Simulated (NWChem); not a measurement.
```tsv
	SMILES	formula	geometry optimised at
A	C=C/C=N/C=O	C4H5NO	PBE0/def2-SVP
B	[F][GaH][Br]	GaHBrF	PBE0/def2-SVP
C	CO[SiH](O)N	CH7NO2Si	PBE0/def2-SVP
D	C[O][Cd][SH]	CH4CdOS	PBE-D3(BJ)/def2-SVP
```

Problem. Rank by dipole moment, lowest first, as NWChem gives it at BHandHLYP/def2-SVP; def2 core potentials past Kr. Flexible species stand in one conformer each, which need not be the lowest.

Solution. C (0.78 D), D (1.22 D), B (2.10 D), A (3.39 D)
